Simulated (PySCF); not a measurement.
Spectrum to structure. Method: TDDFT wB97X-D/def2-SVPD, vertical, gas phase, core orbitals frozen in the response (PySCF 2.14.0, density-fitted response routines). Geometries: GFN2-xTB, one conformer each.

```tsv
state	λ (nm)	f
S1	230.6	0.022
S2	210.5	0.062
S3	200.1	0.113
S4	196.5	0.050
S5	190.2	0.064
S6	182.8	0.050
S7	178.2	0.017
S8	175.6	0.030
```

Problem. Which candidate is it?
A. `C=C[C@@H](C#N)[Si@@H](C)P`
B. `CP(N)c1ccoc1`
C. `CC(=O)c1cncpc1`
D. `C[C@@]1(C#N)C[C@H]1[SiH2]P`
E. `N#CC[C@@H]1C[C@H]1[SiH2]P`

Solution. B. Its S1 lies at 5.38 eV; the nearest of the others has S1 at 6.24 eV. S1 is HOMO→LUMO (64%), HOMO→LUMO+1 (28%). Löwdin shares by element: HOMO phosphorus 44%, nitrogen 24%, carbon 17% or more; LUMO carbon 50% or more, oxygen 16% (atoms not listed hold the other 34%). At the same level the other candidates give, for their lowest levels:
- `C[C@@]1(C#N)C[C@H]1[SiH2]P`: 189 nm (f 0.025); 178 nm (f 0.060); 173 nm (f 0.193); 170 nm (f 0.018); 166 nm (f 0.008); T1 5.87 eV; HOMO -9.50, LUMO 1.65 eV
- `CC(=O)c1cncpc1`: 335 nm (f 0.001); 317 nm (f 0.001); 307 nm (f 0.004); 267 nm (f 0.058); 239 nm (f 0.092); T1 3.27 eV; HOMO -9.23, LUMO -0.73 eV
- `N#CC[C@@H]1C[C@H]1[SiH2]P`: 186 nm (f 0.041); 178 nm (f 0.029); 172 nm (f 0.264); 165 nm (f 0.021); 161 nm (f 0.006); T1 5.88 eV; HOMO -9.36, LUMO 1.70 eV
- `C=C[C@@H](C#N)[Si@@H](C)P`: 199 nm (f 0.021); 182 nm (f 0.086); 176 nm (f 0.054); 173 nm (f 0.332); 172 nm (f 0.061); T1 4.37 eV; HOMO -9.30, LUMO 1.17 eV

Conformer computed: `[CH3:1][P:2]([NH2:3])[c:4]1[cH:5][cH:6][o:7][cH:8]1`: C1–P2–C4–C5 -69°, H–N3–P2–C1 -71°, H–N3–P2–C1 171°.
Triplets come from the Tamm–Dancoff approximation.

Run times: 5 timed runs behind this (TDDFT wB97X-D/def2-SVPD; inputs of 15 to 18 atoms) took 58 s to 4.1 min of wall time each (median 2.1 min), on one thread of various Arm Neoverse and Intel Xeon processors (where recorded). Some hosts were shared with other jobs, which can slow a run.
